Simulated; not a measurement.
Reaction (formal hydrolysis of the Si–C bond): `NC[SiH]([SiH3])S` + H₂O → `O[SiH]([SiH3])S` + CH₃NH₂

Program: an electronic-structure code. Geometries: PBE0-D4/def2-TZVP. ΔE: electronic, gas phase. CBS: MP2 limit from def2 TZ/QZ plus the TZ coupled-cluster correction, frozen cores. This one scheme is used for every species. Functionals use def2-TZVPP. B3LYP here is the variant with VWN-RPA as its local correlation; programs differ in this. Each species was taken in one conformer, which may not be the lowest.

```
       level  ΔE (kJ/mol)
     PBE0-D4        -88.6
    B3LYP-D4        -98.2
         PBE        -92.6
HF/CBS(def2)       -122.6
```

(1) What does CCSD(T)/CBS give? (Best estimate.)

Largest T1 diagnostic among the species: 0.012.

## Answers

(1) The calculation gave: -93.3 kJ/mol. The listed levels differ from it by 4.7, -4.9, 0.7, -29.3 kJ/mol.

The D4 term adds +10.3 kJ/mol with B3LYP and +6.0 kJ/mol with PBE0; it sums over pairs of atoms, weighted by their polarisabilities, and B3LYP, whose exchange is more repulsive, gets the larger term. In def2-TZVPP, CCSD(T) changes the Hartree–Fock value by +26.6 kJ/mol (the triples alone add +3.7 kJ/mol) and MP2 changes it by +27.3 kJ/mol.

CCSD(T)/CBS has its own doubt, a few kJ/mol and more with outer-core shells, so smaller differences from it don't rank the levels.

Wall-clock times of runs on species here (3 to 14 atoms): PBE0-D4/def2-TZVPP single point (4 runs), 0.2 to 3.8 s each on 2 threads, plus one NVIDIA H100 GPU for one of the runs; PBE0-D4/def2-TZVP vibrational analysis (3 runs), 0.8 s to 2.3 min each on 2 threads. They ran on AMD EPYC 7R13 or AMD EPYC 9B14 (where recorded). Some hosts and some GPUs were shared, and the program was a development build.
